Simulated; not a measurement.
Results of a calculation; reference values are marked as such.
Fl, 114 electrons, occupied as [Rn] 5f14 6d10 7s1.75 7p2 7d0.25 (fractional occupations, a model configuration). Level of theory: scalar-relativistic Kohn-Sham, SCAN, spin-polarised, spherical densities, finite nucleus; open shells are filled with parallel spins first (spin-orbit coupling, left out, can overturn this in heavy ions); meta-GGA in the generalised Kohn-Sham scheme; Fermi nuclear charge, rms radius 6.1 fm (estimated from 0.836 A^(1/3) + 0.57 fm) (a radial shooting solver on a logarithmic mesh with Libxc functionals).

X-ray form factor f0, the Fourier transform of the density (f0(0) = 114):

sin(theta)/lambda (1/angstrom)  f0 (electrons)
0.05                                   112.197
0.1                                    108.248
0.15                                   103.151
0.2                                     97.721
0.25                                    92.346
0.3                                     87.220
0.4                                     78.026
0.5                                     70.273
0.6                                     63.736
0.8                                     53.364
1                                       45.594
1.25                                    38.493
1.5                                     33.309
2                                       25.576

Cost: the run behind this took 0.34 s of wall time on one thread (processor not recorded).
